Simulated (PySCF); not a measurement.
**Gas-phase XPS of Ga(CO)F3, computed**

Ga(CO)F3, CF3GaO.
Cartesian coordinates in Å at the PBE0-D3(BJ)/def2-SVP level; atoms count from 1:
```xyz
6
CF3GaO angstrom
Ga    -0.0488   -0.0575   -0.8528
C      0.1108    0.0659    1.3925
O      0.1863    0.1104    2.5081
F      1.6618   -0.0477   -1.1819
F     -0.9551    1.4151   -1.0669
F     -0.8919   -1.5821   -0.8683
```

Level of theory: delta-SCF UKS SCAN, pcX-2 on the ionised atom, pcseg-1 elsewhere, spin-free X2C in PySCF. These are vertical core ionisation energies against the vacuum level, from separate self-consistent calculations with and without the core hole.

Q: List the computed XPS lines with their assignment.

A: 
```tsv
atom(s)	environment	level	binding energy (eV)	count
C2	carbon bonded to Ga and O	C 1s	297.57	1
O3	oxygen bonded to C	O 1s	543.98	1
F4/F5/F6	fluorine bonded to Ga	F 1s	691.82	3
```

Q: Give the binding energy of O 1s of O3 in hartree and in kJ/mol.

A: 543.98 eV = 19.9909 Eh = 52486 kJ/mol.

Q: What is the longest wavelength that can ionise O 1s of O3 vertically?

A: λ = hc/E = 12398.42 eV Å / 543.98 eV = 22.792 Å.

Atoms equivalent by their bonding share one computed value, that of the first of them. Spin contamination (⟨S²⟩ against 0.75 for a pure doublet) is marked for C 1s of C2 (1.00), which makes this value less certain. No level of gallium is listed. Geometry: PBE0-D3(BJ)/def2-SVP; no solvent, vibrations or thermal averaging.

On an Arm Neoverse V2 with one thread, on a shared host, this took 12 s of wall time and 0.47 GiB of memory at its peak.
